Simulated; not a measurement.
Results of a calculation; reference values are marked as such.
Question: Coulomb parameter of the 5f shell of the nobelium ion No+ in the model configuration [Rn] 5f13 6d1 7s1, as a second difference U = [E(n + 0.5) + E(n - 0.5) - 2 E(n)] / (0.5)^2 with all orbitals relaxed. "Bare": the charge of the atom changes with n. "Screened": the 6d shell takes up the change at fixed total charge, which measures U(5f,5f) + U(6d,6d) - 2 U(5f,6d). Code: a radial shooting solver on a logarithmic mesh with Libxc functionals. Model: Dirac Kohn-Sham, PBE, spin-unpolarised, spherical densities, point nucleus; open shells are shared between the two j in proportion to 2j + 1. Estimate both.

Answer: U(bare) = 13.493 eV, U(screened by 6d) = 3.594 eV, against the Slater integral F0(5f,5f) = 23.970 eV with frozen orbitals.

Timing: 5 timed runs behind this took 0.32 to 0.34 s of wall time each (median 0.33 s), on one thread (processor not recorded).
